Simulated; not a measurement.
Reaction (formal loss of a carbene): `C[O][Ge]([Cl])([Cl])[Cl]` → `[CH2]` (triplet) + `[OH][Ge]([Cl])([Cl])[Cl]`

Calculated with an electronic-structure code (gas phase, PBE0-D4/def2-TZVP geometries, no zero-point term in ΔE). CCSD(T)/CBS adds triple-zeta CCSD(T) − MP2 to the extrapolated MP2 energy (def2 sets, frozen cores). This one scheme is used for every species. DFT in def2-TZVPP. Triplets are unrestricted, without spin–orbit coupling. For Ge outer-core shells are correlated without core-valence functions, which leaves a few kJ/mol of doubt a bond. Scalar relativity is left out up to krypton. One conformer a species, not always the lowest.

```tsv
species	ωB97X-V energy (Eh)
`C[O][Ge]([Cl])([Cl])[Cl]`	-3572.55135
`[CH2]` (triplet)	-39.14786
`[OH][Ge]([Cl])([Cl])[Cl]`	-3533.25160
```

Problem. Work out ΔE.

Solution. ΔE = (-39.14786) + (-3533.25160) − (-3572.55135) = 0.15189 Eh = +398.8 kJ/mol. CCSD(T)/CBS gives +384.5 kJ/mol.

Problem. What do rigid-rotor, harmonic-oscillator terms from PBE0-D4/def2-TZVP frequencies (298.15 K, 1 bar) make of the CCSD(T)/CBS value? (Best estimate.)

Solution. The calculation gave: ΔZPE = -29.8 kJ/mol, ΔH = +360.8 kJ/mol, ΔS = 162 J/(mol·K), ΔG = +312.7 kJ/mol. Open shells count their whole term as degenerate.

Largest T1 diagnostic among the species: 0.011.

At CCSD(T), def2-SVP lies −7.0 kJ/mol from the extrapolated value and def2-TZVPP −9.5 kJ/mol. From PBE to PBE0 (25 % exact exchange), in def2-TZVPP and without D4, ΔE moves by −9.8 kJ/mol. Leaving LDA and LC-ωPBE aside and taking each functional with its dispersion term where it has one, the values, not all of them listed here, spread over 41.7 kJ/mol, from r2SCAN0-D4 to ωB97X-V. LDA lies +71.2 kJ/mol from PBE without D4.

Wall-clock times of runs on species here (3 to 9 atoms): LC-wPBE/def2-TZVPP single point (3 runs), 0.55 to 4.2 s each; CCSD(T)/def2-SVP single point (3 runs), 0.46 to 15 s each; PBE0-D4/def2-TZVP relaxation (3 runs), 2.4 to 51 s each; CCSD(T)/def2-TZVPP single point (3 runs), 1 s to 9.2 min each. They ran on 2 to 4 threads of various AMD EPYC and Arm Neoverse processors. The hosts were shared, so the times are rough. The program was a development build.
